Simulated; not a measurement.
These are the eigenvalues of the occupied orbitals of an atom or ion with whole-number occupations (eV). All-electron calculation, scalar-relativistic Kohn-Sham, r2SCAN, spin-polarised, spherical densities, finite nucleus; meta-GGA in the generalised Kohn-Sham scheme; Fermi nuclear charge, rms radius of each element as measured or else 0.836 A^(1/3) + 0.57 fm. Program: a radial shooting solver on a logarithmic mesh with Libxc functionals.

| orbital | eigenvalue |
|---|---|
| 1s down | -139136.1 |
| 1s up | -139136.1 |
| 2s down | -26814.73 |
| 2s up | -26814.73 |
| 2p up | -21651.70 |
| 2p down | -21651.69 |
| 3s up | -6942.167 |
| 3s down | -6941.578 |
| 3p up | -5528.855 |
| 3p down | -5528.226 |
| 3d up | -4435.010 |
| 3d down | -4434.528 |
| 4s up | -1850.311 |
| 4s down | -1850.046 |
| 4p up | -1388.730 |
| 4p down | -1388.575 |
| 4d up | -969.9267 |
| 4d down | -969.7221 |
| 4f up | -544.4619 |
| 4f down | -543.9880 |
| 5s up | -424.3593 |
| 5s down | -422.7884 |
| 5p up | -278.0487 |
| 5p down | -275.8731 |
| 5d up | -135.3675 |
| 5d down | -132.7961 |
| 6s up | -60.2411 |
| 6s down | -58.3034 |
| 6p up | -26.0293 |
| 6p down | -24.8220 |
| 5f up | -5.6908 |
| 7s up | -4.1544 |
| 7s down | -4.0225 |
| 5f down | -3.3933 |

Which element is it, and in what charge state? The configuration may be excited.

Answer. Z = 99, einsteinium, charge 0: Es in [Rn] 5f(up 7, down 4) 7s2. The list shows which subshells hold electrons but not how many an open one holds; the 1s level, -5113.2 hartree, gives Z - s = 101.1 by -(Z - s)^2/2, which with screening and relativity narrows Z to a few neighbours, and the depths of the outer levels then fix element, charge and occupations together.

The calculation behind this took 0.54 s of wall time on one thread (processor not recorded).
